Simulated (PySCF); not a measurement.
# Dipole response of Po⁺ (polonium, charge +1)

[Xe] 4f14 5d10 6s1 6p3 6d1, high-spin 6D determinant (an excited configuration). Computed with PySCF 2.14 in aug-cc-pVQZ-PP with ECP60MDF (7s7p5d3f2g, 92 functions), with scalar relativity through the core potential. Coupled (time-dependent) response in atomic units; α is the mean over directions.

| method | mean α (bohr³) | α xx, yy, zz | C₆ (like pair) | S(−4) |
| --- | --- | --- | --- | --- |
| PBE0 | 119.1 | 158.1, 158.1, 40.93 | 1081 | 29430 |
| BLYP | 154.7 | 210.6, 210.6, 42.67 | 1327 | 70860 |

S(−4) is the Cauchy moment in α(ω) = α(0) + S(−4) ω² + …

Spin-orbit coupling is absent.

α(iu) at BLYP:

```
u (hartree)  α(iu) (bohr³)
          0          154.7
     0.0500          85.94
      0.100          54.09
      0.200          32.79
      0.300          23.12
      0.500          13.74
      0.750          8.544
       1.00          5.972
       1.50          3.559
       2.00          2.440
       3.00          1.385
       5.00         0.6200
```

A single London oscillator, α(iu) = α/(1 + u²/ω²), gives C₆ = (3/4) ω α². Matching the computed C₆ needs ω = 4 × 1327 / (3 × 154.7²) = 0.0739 hartree.

For an ion, C₆ is the dispersion term alone; charge-induced terms of lower order in 1/R come first.

The components differ because the open shell of this determinant is not spherical; for a pure term their mean is the scalar polarisability.

Energies and moments cover only the electrons outside the core potential. Spin-orbit coupling is strong in this species (close to jj coupling), so the high-spin LS determinant is a model state, not a physical level. The outer electron is Rydberg-like, and this basis confines it to a smaller radius and binds it less than a complete one would.
